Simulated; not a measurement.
No II, configuration [Rn] 5f14 6d1 (not the ground configuration).

Method: scalar-relativistic Kohn-Sham, r2SCAN, spin-polarised, spherical densities, finite nucleus; open shells are filled with parallel spins first (spin-orbit coupling, left out, can overturn this in heavy ions); meta-GGA in the generalised Kohn-Sham scheme; Fermi nuclear charge, rms radius 5.9 fm (estimated from 0.836 A^(1/3) + 0.57 fm); computed with a radial shooting solver on a logarithmic mesh with Libxc functionals.

Energy parts (hartree):
total: -36545.7143
kinetic: 45166.0489
electron-nucleus: -94529.4536
Hartree: 13389.2400
exchange-correlation: -571.5496

Orbitals (lengths in bohr, moments of r in powers of bohr; <r^-3> diverges for s and p1/2; r(max) is where P^2 peaks):
orbital  occ.  eigenvalue (hartree)    r(max)   <1/r>       <r^4>  <r^-3>
1s up       1             -5516.129  0.006631   149.8   1.106e-07       -
1s down     1             -5516.129  0.006631   149.8   1.106e-07       -
2s up       1             -1076.354   0.04083   35.42  0.00001432       -
2s down     1             -1076.354   0.04083   35.42  0.00001432       -
2p up       3             -856.7355   0.03612   27.63  0.00001474   74760
2p down     3             -856.7351   0.03612   27.63  0.00001474   74760
3s up       1             -281.0852    0.1165   12.90   0.0005031       -
3s down     1             -281.0856    0.1165   12.90   0.0005031       -
3p up       3             -221.3526    0.1220   10.76   0.0006589   18940
3p down     3             -221.3530    0.1220   10.76   0.0006589   18940
3d up       5             -177.5185    0.1005   9.830   0.0005190    1884
3d down     5             -177.5186    0.1005   9.830   0.0005190    1884
4s up       1             -76.10981    0.2584   5.650    0.009654       -
4s down     1             -76.10977    0.2584   5.650    0.009654       -
4p up       3             -56.64057    0.2812   4.821     0.01424    5260
4p down     3             -56.64054    0.2812   4.821     0.01424    5260
4d up       5             -39.84893    0.2838   4.341     0.01749   487.1
4d down     5             -39.84885    0.2838   4.341     0.01749   487.1
4f up       7             -23.11387    0.2425   3.995     0.01742   112.6
4f down     7             -23.11395    0.2425   3.995     0.01742   112.6
5s up       1             -17.76968    0.5250   2.611      0.1564       -
5s down     1             -17.76975    0.5250   2.611      0.1564       -
5p up       3             -11.53334    0.5890   2.209      0.2681    1359
5p down     3             -11.53389    0.5890   2.209      0.2681    1359
5d up       5              -5.72072    0.6543   1.861      0.5121   106.9
5d down     5              -5.72165    0.6544   1.861      0.5119   106.9
5f up       7              -0.44716    0.7830   1.280       4.793   13.16
5f down     7              -0.44425    0.7827   1.287       4.413   13.26
6s up       1              -2.61927     1.101   1.099       3.954       -
6s down     1              -2.61630     1.100   1.101       3.913       -
6p up       3              -1.20898     1.355  0.8255       11.85   192.6
6p down     3              -1.19681     1.352  0.8307       11.46   195.6
6d up       1              -0.20653     2.231  0.4104       296.5   3.861
6d down     0              -0.17070     2.160  0.4223       288.4   4.215

The highest occupied level is 6d up at -5.620 eV. The spin density at the nucleus is -16.81 e/bohr^3 (1s 0.10, 2s -0.76, 3s 0.69, 4s 0.09, 5s 1.28, 6s -18.21). Summed over all electrons, <r^2> = 64.06 bohr^2, which gives a Langevin (diamagnetic) susceptibility term of -50.7 x 10^-6 cm^3/mol. Spin moment in Bohr magnetons: 1. The density falls to 0.001 e/bohr^3 at r = 4.07 bohr.

Run time: the calculation behind this took 0.47 s of wall time on one thread (processor not recorded).
